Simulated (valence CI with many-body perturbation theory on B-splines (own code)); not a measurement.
**Pa75+: calculated level list**

Method: valence CI with perturbative core correlation (CI+MBPT): six valence electrons over a frozen Dirac-Fock core [Ne], a basis of 9 s, 9 p, 8 d, 6 f, 3 g, 1 h functions for each j, with the one-electron correlation potential Σ1 (screened to all orders), the two-electron term Σ2, the three-electron term Σ3, Breit, model QED; selected single and double excitations, second order for the rest, scaled by the run's own slope (own B-spline code, finite nucleus).

The last digits are not significant, and no measured levels were compared; by estimate large intervals hold to a few tenths of a per cent, small ones and those within an open d or f shell to about a per cent. Among the levels kept, up to 1200 cm⁻¹ of a level comes from second order outside the variational space, and about a tenth of that is noise between levels of different J, which matters for small intervals.

Levels 1 to 45 of 49, with energies above the lowest level, (3s^2 3p1/2^2 3p3/2^2) J=2. "Leading %" is the weight of the configuration and term that name the level; weights of strongly mixed levels are sums over their largest components and can fall short, so below about 35 % the name and the second component can differ from the true leading terms, or belong to a minority configuration. In the jj column 3d3/2^4 stands for four electrons in 3d with j = 3/2. Lifetimes count E1, E2, E3, M1 and M2 decay at the calculated energies, and are blank where another channel may lead or the interval is too uncertain; long ones can be off by a factor of two.

| No. | Configuration | Term | J | E (Ry) | Leading % | Second component | Lifetime | Leading jj |
| --- | --- | --- | --- | --- | --- | --- | --- | --- |
| 1 | 3s²3p⁴ | ³P | 2 | 0.00 | 67 | 32 % 3s²3p⁴ ¹D |  | 3s^2 3p1/2^2 3p3/2^2 (100 %) |
| 2 | 3s²3p⁴ | ¹S | 0 | 1.91 | 65 | 34 % 3s²3p⁴ ³P | 46.4 ms | 3s^2 3p1/2^2 3p3/2^2 (100 %) |
| 3 | 3s²3p³3d | ³D° | 2 | 22.60 | 33 | 19 % 3s²3p³3d ³F° | 61.1 ps | 3s^2 3p1/2^2 3p3/2 3d3/2 (100 %) |
| 4 | 3s²3p³3d | ³F° | 3 | 23.47 | 27 | 22 % 3s²3p³3d ³G° | 179 ps | 3s^2 3p1/2^2 3p3/2 3d3/2 (99 %) |
| 5 | 3s²3p³3d | ³D° | 1 | 23.48 | 35 | 27 % 3s²3p³3d ³P° | 27.2 ps | 3s^2 3p1/2^2 3p3/2 3d3/2 (100 %) |
| 6 | 3s²3p³3d | ³P° | 0 | 23.49 | 64 | 24 % 3s²3p³3d ⁵D° | 414 ms | 3s^2 3p1/2^2 3p3/2 3d3/2 (100 %) |
| 7 | 3s²3p³3d | ³F° | 4 | 38.31 | 51 | 24 % 3s²3p³3d ⁵D° | 20.8 ns | 3s^2 3p1/2^2 3p3/2 3d5/2 (100 %) |
| 8 | 3s²3p³3d | ³D° | 2 | 39.14 | 34 | 22 % 3s²3p³3d ³P° | 1.90 ps | 3s^2 3p1/2^2 3p3/2 3d5/2 (99 %) |
| 9 | 3s²3p³3d | ³D° | 3 | 40.81 | 46 | 15 % 3s²3p³3d ¹F° | 656 fs | 3s^2 3p1/2^2 3p3/2 3d5/2 (99 %) |
| 10 | 3s²3p³3d | ³D° | 1 | 41.95 | 32 | 29 % 3s²3p³3d ³P° | 1.02 ps | 3s^2 3p1/2^2 3p3/2 3d5/2 (99 %) |
| 11 | 3s²3p²3d² | ³F | 2 | 46.20 | 41 | 21 % 3s²3p²3d² ⁵G | 20.0 ps | 3s^2 3p1/2^2 3d3/2^2 (100 %) |
| 12 | 3s²3p²3d² | ³P | 0 | 48.66 | 59 | 25 % 3s²3p²3d² ⁵D | 14.3 ps | 3s^2 3p1/2^2 3d3/2^2 (99 %) |
| 13 | 3s²3p²3d² | ³F | 3 | 62.44 | 33 | 20 % 3s²3p²3d² ⁵G | 1.20 ps | 3s^2 3p1/2^2 3d3/2 3d5/2 (100 %) |
| 14 | 3s²3p²3d² | ³P | 2 | 63.48 | 23 | 9 % 3s²3p²3d² ⁵P | 1.09 ps | 3s^2 3p1/2^2 3d3/2 3d5/2 (99 %) |
| 15 | 3s²3p²3d² | ¹G | 4 | 63.88 | 26 | 21 % 3s²3p²3d² ³H | 1.05 ps | 3s^2 3p1/2^2 3d3/2 3d5/2 (99 %) |
| 16 | 3s²3p²3d² | ³P | 1 | 64.03 | 38 | 31 % 3s²3p²3d² ⁵D | 1.04 ps | 3s^2 3p1/2^2 3d3/2 3d5/2 (99 %) |
| 17 | 3s²3p⁴ | ³P | 1 | 71.03 | 99 |  | 91.4 ps | 3s^2 3p1/2 3p3/2^3 (99 %) |
| 18 | 3s²3p⁴ | ¹D | 2 | 71.88 | 67 | 32 % 3s²3p⁴ ³P | 90.2 ps | 3s^2 3p1/2 3p3/2^3 (99 %) |
| 19 | 3s²3p²3d² | ³F | 4 | 79.48 | 33 | 13 % 3s²3p²3d² ⁵D | 615 fs | 3s^2 3p1/2^2 3d5/2^2 (99 %) |
| 20 | 3s²3p²3d² | ³P | 2 | 80.43 | 22 | 16 % 3s²3p²3d² ³F | 544 fs | 3s^2 3p1/2^2 3d5/2^2 (99 %) |
| 21 | 3s²3p²3d² | ³P | 0 | 82.92 | 62 | 21 % 3s²3p²3d² ¹S | 493 fs | 3s^2 3p1/2^2 3d5/2^2 (99 %) |
| 22 | 3s3p⁵ | ³P° | 2 | 90.01 | 84 | 7 % 3s²3p³3d ³P° | 207 fs | 3s 3p1/2^2 3p3/2^3 (84 %) |
| 23 | 3s3p⁵ | ¹P° | 1 | 91.53 | 27 | 22 % 3s²3p³3d ⁵D° | 302 fs | 3s^2 3p1/2 3p3/2^2 3d3/2 (57 %) |
| 24 | 3s²3p³3d | ³F° | 2 | 92.65 | 43 | 30 % 3s²3p³3d ⁵D° | 58.3 ps | 3s^2 3p1/2 3p3/2^2 3d3/2 (98 %) |
| 25 | 3s²3p³3d | ⁵D° | 0 | 92.81 | 55 | 23 % 3s²3p³3d ³P° | 27.5 ps | 3s^2 3p1/2 3p3/2^2 3d3/2 (99 %) |
| 26 | 3s²3p³3d | ³D° | 1 | 93.17 | 34 | 23 % 3s²3p³3d ⁵D° | 328 fs | 3s^2 3p1/2 3p3/2^2 3d3/2 (75 %) |
| 27 | 3s²3p³3d | ³G° | 3 | 93.38 | 37 | 26 % 3s²3p³3d ³F° | 3.47 ps | 3s^2 3p1/2 3p3/2^2 3d3/2 (99 %) |
| 28 | 3s²3p³3d | ³G° | 4 | 94.01 | 50 | 39 % 3s²3p³3d ¹G° | 532 ps | 3s^2 3p1/2 3p3/2^2 3d3/2 (100 %) |
| 29 | 3s²3p³3d | ³F° | 2 | 95.43 | 68 | 18 % 3s²3p³3d ¹D° | 870 fs | 3s^2 3p1/2 3p3/2^2 3d3/2 (98 %) |
| 30 | 3s²3p³3d | ³D° | 3 | 96.76 | 34 | 26 % 3s²3p³3d ¹F° | 62.9 fs | 3s^2 3p1/2 3p3/2^2 3d3/2 (99 %) |
| 31 | 3s²3p³3d | ³D° | 2 | 97.67 | 31 | 24 % 3s²3p³3d ³P° | 39.9 fs | 3s^2 3p1/2 3p3/2^2 3d3/2 (88 %) |
| 32 | 3s²3p³3d | ³S° | 1 | 98.34 | 28 | 27 % 3s²3p³3d ³P° | 41.6 fs | 3s^2 3p1/2 3p3/2^2 3d3/2 (89 %) |
| 33 | 3s²3p³3d | ³D° | 1 | 99.58 | 31 | 23 % 3s²3p³3d ¹P° | 26.9 fs | 3s^2 3p1/2 3p3/2^2 3d3/2 (77 %) |
| 34 | 3s²3p³3d | ⁵D° | 4 | 107.97 | 53 | 22 % 3s²3p³3d ³G° | 128 ps | 3s^2 3p1/2 3p3/2^2 3d5/2 (100 %) |
| 35 | 3s²3p³3d | ³D° | 3 | 107.99 | 53 | 27 % 3s²3p³3d ⁵D° | 57.9 ps | 3s^2 3p1/2 3p3/2^2 3d5/2 (100 %) |
| 36 | 3s²3p³3d | ³F° | 4 | 109.14 | 71 | 26 % 3s²3p³3d ¹G° | 217 ps | 3s^2 3p1/2 3p3/2^2 3d5/2 (100 %) |
| 37 | 3s²3p³3d | ³G° | 5 | 109.39 | 100 |  | 243 ps | 3s^2 3p1/2 3p3/2^2 3d5/2 (100 %) |
| 38 | 3s²3p³3d | ³D° | 1 | 109.62 | 49 | 27 % 3s²3p³3d ¹P° | 2.54 ps | 3s^2 3p1/2 3p3/2^2 3d5/2 (99 %) |
| 39 | 3s²3p³3d | ¹S° | 0 | 109.83 | 56 | 43 % 3s²3p³3d ³P° | 2.88 ps | 3s^2 3p1/2 3p3/2^2 3d5/2 (99 %) |
| 40 | 3s3p⁴3d | ⁵D | 2 | 111.15 | 32 | 23 % 3s3p⁴3d ³D | 545 fs | 3s 3p1/2^2 3p3/2^2 3d3/2 (93 %) |
| 41 | 3s²3p³3d | ³D° | 2 | 111.24 | 44 | 39 % 3s²3p³3d ³P° | 15.1 ps | 3s^2 3p1/2 3p3/2^2 3d5/2 (99 %) |
| 42 | 3s3p⁴3d | ⁵P | 1 | 111.52 | 36 | 20 % 3s3p⁴3d ⁵D | 397 fs | 3s 3p1/2^2 3p3/2^2 3d3/2 (93 %) |
| 43 | 3s²3p³3d | ¹F° | 3 | 111.86 | 36 | 33 % 3s²3p³3d ³F° | 136 ps | 3s^2 3p1/2 3p3/2^2 3d5/2 (100 %) |
| 44 | 3s3p⁴3d | ⁵D | 3 | 112.04 | 30 | 14 % 3s3p⁴3d ³F | 375 fs | 3s 3p1/2^2 3p3/2^2 3d3/2 (95 %) |
| 45 | 3s²3p³3d | ³D° | 2 | 112.18 | 48 | 16 % 3s²3p³3d ¹D° | 657 fs | 3s^2 3p1/2 3p3/2^2 3d5/2 (99 %) |

The ionisation energy to 3s²3p³ ²P°3/2 of the next ion comes out as 9792.4 eV (NIST: 9790 ± 100 eV (theoretical)). All 49 levels together are meant to be complete up to 113.50 Ry.

The run behind this took 6.9 min (wall time) on one thread of Intel Xeon at 2.3 GHz. The host was shared with other jobs, which can slow a run.
